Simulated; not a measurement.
Start from `N[SiH2]C(F)[TeH]` and change one atom or group to get `CC(F)[TeH]`.

PBE0-D4/def2-TZVP geometries, multiplicity 1. Each molecule was computed in one conformer, which needn't be the lowest.

Elements past krypton have def2 core potentials.

```json
{"property": "LUMO energy (PBE/def2-TZVPP) / eV", "`N[SiH2]C(F)[TeH]`": "-1.67"}
{"property": "size of the dipole moment (ωB97M-V/def2-TZVPP) / D", "`N[SiH2]C(F)[TeH]`": "2.53"}
{"property": "HOMO energy (PBE/def2-TZVPP) / eV", "`N[SiH2]C(F)[TeH]`": "-5.51"}
{"property": "LUMO energy (ωB97M-V/def2-TZVPP) / eV", "`N[SiH2]C(F)[TeH]`": "0.92"}
{"property": "HOMO–LUMO gap (ωB97M-V/def2-TZVPP) / eV", "`N[SiH2]C(F)[TeH]`": "9.59"}
{"property": "size of the dipole moment (B3LYP/def2-TZVPP) / D", "`N[SiH2]C(F)[TeH]`": "2.51"}
```

**Question.** Give the same properties after the change, and the shifts. (Best estimate.)

**Answer.** The calculation gave: 
```
                                          property  `CC(F)[TeH]`  shift
                 LUMO energy (PBE/def2-TZVPP) / eV         -1.77  -0.10
size of the dipole moment (ωB97M-V/def2-TZVPP) / D          1.86  -0.67
                 HOMO energy (PBE/def2-TZVPP) / eV         -5.23   0.28
             LUMO energy (ωB97M-V/def2-TZVPP) / eV          0.89  -0.03
           HOMO–LUMO gap (ωB97M-V/def2-TZVPP) / eV          9.33  -0.26
  size of the dipole moment (B3LYP/def2-TZVPP) / D          1.84  -0.67
```

With PBE0 the HOMO rises by 0.26 eV and the LUMO falls by 0.06 eV, so the gap narrows by about 0.32 eV. PBE moves the HOMO by 0.28 eV and ωB97M-V by 0.24 eV. Dipoles are sizes alone; their direction can turn.

B3LYP here is the variant with VWN-RPA as its local correlation; programs differ in this.

Spin–orbit coupling is left out; it splits and shifts lone-pair levels of the heavy atoms by tenths of an eV.

Positive LUMOs are unbound, so they and the gaps depend on the basis.

Wall times of runs on species here (9 to 11 atoms): PBE0-D4/def2-TZVPP single point (2 runs), 2.5 to 7 s each on 2 to 4 threads; B97M-V/def2-TZVPP single point, 6.5 s on 4 threads; wB97M-V/def2-TZVPP single point (2 runs), 8 to 22 s each on 2 to 4 threads; PBE0-D4/def2-TZVP relaxation (2 runs), 33 to 65 s each on 2 to 4 threads, plus one NVIDIA H100 GPU for one of the runs; PBE0-D4/def2-TZVP vibrational analysis, 2.1 min on 4 threads. They ran on AMD EPYC 7R13 or virtual AMD Turin. The hosts and some GPUs were shared, and the program was a development build.
